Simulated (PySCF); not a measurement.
Point groups of optimised structures. Computed with PBE0-D3(BJ)/def2-SVP geometry optimisation, gas phase (PySCF 2.14.0). The symmetry is that of the one conformer found, every atom within 0.08 Å of its image; none is proved a minimum here. Atoms past krypton carry def2 core potentials. The geometries of the anions come from a basis without diffuse functions.

(1) What symmetry has `[CH3:1][S:2][c:3]1[cH:4][cH:5][c:6]([C:7]#[N:8])[cH:9][cH:10]1` with C1–S2–C3–C4 0°, H–C1–S2–C3 -62° (nearest H)?

(2) Point group, rotor type and polarity of [TeBr6]2- (`Br[Te-2](Br)(Br)(Br)(Br)Br`)?

(3) `[CH3:1][S:2][c:3]1[cH:4][cH:5][o:6][c:7]1[C:8](=[O:9])[Br:10]` with C1–S2–C3–C4 0°, O6–C7–C8–O9 180°, H–C1–S2–C3 -62° (nearest H): symmetry, top, dipole?

Results:

(1) Cs; near-prolate asymmetric top; symmetry number 1; 2 operations, which sort the 17 atoms into 16 sets; dipole 5.31 D, in the ab plane, which is the mirror; A, B, C = 4091, 559.8, 494.0 MHz; heavy atoms equivalent by symmetry: none.

(2) Oh; spherical top; symmetry number 24; 48 operations, which sort the 7 atoms into 2 sets; dipole about the centre of mass forbidden by symmetry (computed 0.01 D); A, B, C = 212.2, 212.0, 211.8 MHz.

(3) Cs; asymmetric top; symmetry number 1; 2 operations, which sort the 15 atoms into 14 sets; dipole 5.94 D, in the ab plane, which is the mirror; A, B, C = 1791, 450.8, 361.0 MHz; heavy atoms equivalent by symmetry: none.

Timing: 3 timed runs behind this (PBE0-D3(BJ)/def2-SVP geometry optimisation; inputs of 7 to 17 atoms) needed 2.2 to 7.3 min of wall time each, on one thread of Arm Neoverse V1. The hosts were shared with other jobs.
